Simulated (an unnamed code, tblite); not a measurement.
**Ligand exchange: C3H6F2 + CH8O2Si2 → C3H6F2O + CH8OSi2**

Species: C3H6F2 `CC(F)CF`, singlet; CH8O2Si2 `C[SiH](O)[SiH2]O`, singlet; C3H6F2O `CC(O)(F)CF`, singlet; CH8OSi2 `C[SiH2][SiH2]O`, singlet. The partners trade H for OH: C–H and Si–OH bonds give way to C–OH and Si–H.

Shapes, held fixed at every level: PBE0-D4/def2-TZVP. Flexible molecules stand in one conformer, not always the lowest. Programs: unnamed code, tblite 0.8.0. Electronic energies: no zero-point or thermal term.

```
               level                    kind  ΔE (kJ/mol)  less CCSD(T)/CBS estimate core time (sum over the molecules)
            GFN2-xTB          semi-empirical       +120.6                       +0.7                                  –
       HF/def2-TZVPP            Hartree–Fock       +122.4                       +2.5                                  –
   PBE-D4/def2-TZVPP                     GGA       +108.0                      -11.9                               41 s
r2SCAN-D4/def2-TZVPP                meta-GGA       +112.3                       -7.6                               78 s
 B3LYP-D4/def2-TZVPP           global hybrid       +119.6                       -0.3                               79 s
  PBE0-D4/def2-TZVPP           global hybrid       +111.2                       -8.7                               48 s
  wB97M-V/def2-TZVPP  range-separated hybrid       +115.3                       -4.6                            3.1 min
     CCSD/def2-TZVPP   coupled cluster or CI       +117.5                       -2.4                                  –
CCSD(T)/CBS estimate   coupled cluster or CI       +119.9                        0.0                             66 min
```

The highest level, CCSD(T)/CBS estimate, gives ΔE = +119.9 kJ/mol; the levels span +108.0 to +122.4. The column of differences is taken from that level and isn't an error. No measured value is set beside it here. The CBS estimate extrapolates MP2 from def2-TZVPP and def2-QZVPP and adds CCSD(T) − MP2 in the triple-zeta set, cores frozen. Core time is wall time times threads, on shared x86 and Arm servers, and rough.

Run times (inputs of 11 to 13 atoms), on various Arm Neoverse and Intel Xeon processors (where recorded), for example: PBE0-D4/def2-TZVPP single point in the unnamed code (4 runs), 1.7 to 3.9 s each on 4 threads; wB97M-V/def2-TZVPP single point in the unnamed code (4 runs), 7 to 14 s each on 4 threads; CCSD(T)/def2-TZVPP single point in the unnamed code (4 runs), 1.8 to 6.1 min each on 4 threads. Each time covers all that its run computed. Some hosts were shared, so the times are rough. The unnamed code was a development build.
